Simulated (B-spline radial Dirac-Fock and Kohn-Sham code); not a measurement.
Compton profile of Es⁴⁸⁺

System: Es⁴⁸⁺ in the configuration 1s2 2s2 2p6 3s2 3p6 3d10 4s2 4p6 4d10 4f5.

The computed values come from a radial B-spline solver: the impulse approximation on configuration-average Dirac-Fock orbitals. pz is in atomic units of momentum; subshell profiles are per electron, for a selection of subshells; open shells are spread over both j values by their weights.

| pz | J total | J 2s1/2 | J 3d3/2 | J 4s1/2 | J 4f7/2 |
| --- | --- | --- | --- | --- | --- |
| 0 | 1.899 | 0.0238 | 0.0219 | 0.0947 | 0.0365 |
| 0.64 | 1.895 | 0.0238 | 0.0219 | 0.0927 | 0.0365 |
| 0.94 | 1.889 | 0.0238 | 0.0219 | 0.0905 | 0.0365 |
| 1.4 | 1.877 | 0.0237 | 0.0219 | 0.0857 | 0.0365 |
| 2 | 1.854 | 0.0236 | 0.0219 | 0.0774 | 0.0365 |
| 2.9 | 1.801 | 0.0233 | 0.0219 | 0.0621 | 0.0365 |
| 4.2 | 1.688 | 0.0228 | 0.0219 | 0.0400 | 0.0365 |
| 6 | 1.465 | 0.0218 | 0.0218 | 0.0193 | 0.0357 |
| 8.8 | 1.066 | 0.0198 | 0.0214 | 0.0115 | 0.0310 |
| 13 | 0.6378 | 0.0160 | 0.0192 | 0.00912 | 0.0177 |
| 18 | 0.3865 | 0.0113 | 0.0143 | 0.00274 | 0.00633 |
| 27 | 0.1782 | 0.00486 | 0.00592 | 0.00118 | 0.000777 |
| 39 | 0.07434 | 0.00130 | 0.00140 | 0.000496 | 5.66e-05 |
| 57 | 0.02681 | 0.000558 | 0.000172 | 5.41e-05 | 2.16e-06 |
| 82 | 0.009932 | 0.000501 | 1.53e-05 | 3.56e-05 | < 1e-6 |
| 120 | 0.003450 | 0.000261 | < 1e-6 | 2.06e-05 | < 1e-6 |

J(0) = 1.899. The 4d5/2 subshell gives the largest part, 15 %.

Mean momentum ⟨p⟩ by subshell (a.u.): 1s1/2 129, 2s1/2 45.8, 2p1/2 59.0, 2p3/2 45.1, 3s1/2 22.5, 3p1/2 26.7, 3p3/2 22.6, 3d3/2 27.1, 3d5/2 26.0, 4s1/2 12.9, 4p1/2 14.5, 4p3/2 12.9, 4d3/2 14.6, 4d5/2 14.2, 4f5/2 15.9, 4f7/2 15.7.
